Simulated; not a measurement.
Consider the ligand exchange at the Si–C bond: `NC([SiH3])[SeH]` + `BNC` → `BN(C)[SiH3]` + `NC[SeH]`.

Computed with an electronic-structure code on PBE0-D4/def2-TZVP structures; ΔE is electronic, products minus reactants. CBS: MP2 limit from def2 TZ/QZ plus the TZ coupled-cluster correction, frozen cores. Functionals use def2-TZVPP. B3LYP here is the variant with VWN-RPA as its local correlation; programs differ in this. For Se outer-core shells are correlated without core-valence functions, which leaves a few kJ/mol of doubt a bond. Scalar relativity is left out up to krypton. Each species was taken in one conformer, which may not be the lowest.

```
             level  ΔE (eV)
           PBE0-D4    -0.42
          B3LYP-D4    -0.46
            r2SCAN    -0.45
    MP2/def2-TZVPP    -0.52
SCS-MP2/def2-TZVPP    -0.54
CCSD(T)/def2-TZVPP    -0.50
SCS-MP2/def2-QZVPP    -0.54
     MP2/CBS(def2)    -0.51
```

Question: What does CCSD(T)/CBS give? (Best estimate.)

Answer: the program gave: -0.49 eV. The listed levels differ from it by 0.07, 0.03, 0.04, -0.03, -0.05, -0.01, -0.05, -0.02 eV.

Largest T1 diagnostic among the species: 0.012.

In def2-TZVPP, CCSD(T) changes the Hartree–Fock value by +0.13 eV (the triples alone add +0.02 eV) and MP2 changes it by +0.12 eV. From PBE to PBE0 (25 % exact exchange), in def2-TZVPP and without D4, ΔE moves by −0.06 eV.

CCSD(T)/CBS has its own doubt, a few kJ/mol and more with outer-core shells, so smaller differences from it don't rank the levels.

Wall-clock times of runs on species here (8 to 12 atoms): PBE0-D4/def2-TZVPP single point (4 runs), 0.85 to 4.9 s each; MP2/def2-QZVPP single point (4 runs), 4.6 to 41 s each; PBE0-D4/def2-TZVP relaxation (4 runs), 4.7 to 52 s each; CCSD(T)/def2-TZVPP single point (4 runs), 10 s to 11 min each. They ran on 2 to 4 threads of Arm Neoverse V1 or Arm Neoverse V2 (where recorded). Some hosts were shared with other jobs. The program was a development build.
